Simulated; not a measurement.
Reactions of BFH$_{2}$Zn (`[BH2][Zn][F]`).

Computed with an electronic-structure code on PBE0-D4/def2-TZVP structures; ΔE is electronic, products minus reactants. CBS: MP2 limit from def2 TZ/QZ plus the TZ coupled-cluster correction, frozen cores. This one scheme is used for every species. Functionals use def2-TZVPP. For Ge, Se outer-core shells are correlated without core-valence functions, which leaves a few kJ/mol of doubt a bond. Scalar relativity is left out up to krypton. One conformer a species, not always the lowest.

```csv
reaction,ωB97M-V (kcal/mol),CCSD/CBS(def2) (kcal/mol),B2PLYP (kcal/mol),PBE-D4 (kcal/mol),CCSD(T)/CBS(def2) (kcal/mol)
`[BH2][Zn][F]` + `CC[Se][SiH2]C` → `C[CH2][Zn][F]` + `B[Se][SiH2]C`,-27.7,-28.3,-29.1,-29.1,-28.9
`[BH2][Zn][F]` + `COB(O)O` → `OB(O)[O][Zn][F]` + `BC`,-30.1,-32.8,-31.1,-27.8,-32.8
`[BH2][Zn][F]` + `CO[CH2][AlH][CH3]` → `[BH2][AlH][CH2]OC` + `[CH3][Zn][F]`,8.8,8.9,8.3,2.3,7.6
`[BH2][Zn][F]` + `OB[SiH3]` → `BOB[SiH3]` + `[F][ZnH]`,-29.0,-29.0,-29.5,-25.9,-28.6
`[BH2][Zn][F]` + `ClC[SiH2][GeH3]` → `B[SiH2][GeH3]` + `[F][Zn][CH2]Cl`,5.5,4.0,3.7,2.5,3.8
`[BH2][Zn][F]` + `CC(N)F` → `BNC(C)F` + `[F][ZnH]`,-37.1,-35.9,-37.1,-36.2,-36.3
`[BH2][Zn][F]` + `COC(C)C` → `CC(C)[O][Zn][F]` + `BC`,-27.4,-29.7,-28.8,-26.6,-29.9
`[BH2][Zn][F]` + `ClCCl` → `[F][Zn][Cl]` + `BCCl`,-46.9,-50.4,-47.1,-42.5,-49.0
`[BH2][Zn][F]` + `C=C[SiH2]N` → `BN[SiH2]C=C` + `[F][ZnH]`,-37.7,-36.6,-37.9,-36.8,-37.0
`[BH2][Zn][F]` + CH₃SH → `C[S][Zn][F]` + BH₃,-17.1,-19.5,-17.9,-15.5,-19.4
```

Largest T1 diagnostic: 0.018, for `[F][ZnH]`.

Wall times of runs on species here (3 to 15 atoms): PBE-D4/def2-TZVPP single point (28 runs), 0.4 to 7.5 s each on 2 to 4 threads, plus one NVIDIA H100 GPU for 2 of the runs; CCSD(T)/def2-TZVPP single point (19 runs), 0.85 s to 14 min each on 2 to 4 threads, plus one NVIDIA H100 GPU for one of the runs. They ran on various AMD EPYC, Arm Neoverse and Intel Xeon processors (where recorded). Some hosts and some GPUs were shared with other jobs. The program was a development build.
